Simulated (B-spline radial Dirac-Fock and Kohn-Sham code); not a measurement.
These are calculated numbers from a radial atomic solver; the model is a relativistic independent-particle model: LDA orbitals of the hole state, radiative multipoles to third order, Auger rates from the Coulomb interaction with a continuum orbital, Dirac-Fock energies. Free neutral atoms.

Q: Order these holes by natural width, smallest first.
A. U M5 (3d5/2)
B. Ge K (1s)
C. Hf L2 (2p1/2)
D. Rf L2 (2p1/2)
E. V K (1s)

A: E (0.948 eV), B (1.88 eV), A (3.70 eV), C (4.62 eV), D (13.5 eV).
